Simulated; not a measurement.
No1.25+, configuration [Rn] 5f12.75 6d1 7s1 (fractional occupations, a model configuration).

Calculated with a radial shooting solver on a logarithmic mesh with Libxc functionals: scalar-relativistic Kohn-Sham, PBE, spin-unpolarised, spherical densities, finite nucleus; Fermi nuclear charge, rms radius 5.9 fm (estimated from 0.836 A^(1/3) + 0.57 fm).

Energy parts (eV):
| part | energy |
|---|---|
| total | -994328.58 |
| kinetic | 1228753.93 |
| electron-nucleus | -2570782.66 |
| Hartree | 363234.49 |
| exchange-correlation | -15534.33 |

Orbitals (lengths in bohr, moments of r in powers of bohr; r(max) is where P^2 peaks):
orbital,occ.,eigenvalue (eV),<r^2>,r(max)
1s,2,-149954.6,0.0001927,0.006633
2s,2,-29229.46,0.002838,0.04084
2p,6,-23273.01,0.002706,0.03612
3s,2,-7624.394,0.01824,0.1166
3p,6,-6008.464,0.02052,0.1221
3d,10,-4824.811,0.01727,0.1004
4s,2,-2063.350,0.08241,0.2584
4p,6,-1537.871,0.09938,0.2815
4d,10,-1086.709,0.1073,0.2839
4f,14,-636.3970,0.1005,0.2421
5s,2,-489.0750,0.3326,0.5236
5p,6,-319.4617,0.4323,0.5883
5d,10,-163.3345,0.5789,0.6539
5f,12.75,-21.3836,1.235,0.7789
6s,2,-78.4597,1.589,1.090
6p,6,-39.0876,2.598,1.333
6d,1,-9.6788,7.984,1.994
7s,1,-12.6898,11.33,2.782

The highest occupied level is 6d at -9.679 eV. The electron density at the nucleus is 1.637e+07 e/bohr^3 (large components only). Summed over all electrons, <r^2> = 66.47 bohr^2, which gives a Langevin (diamagnetic) susceptibility term of -52.6 x 10^-6 cm^3/mol. The density falls to 0.001 e/bohr^3 at r = 4.38 bohr.

Timing: the calculation behind this took 0.26 s (wall time) on one thread (processor not recorded).
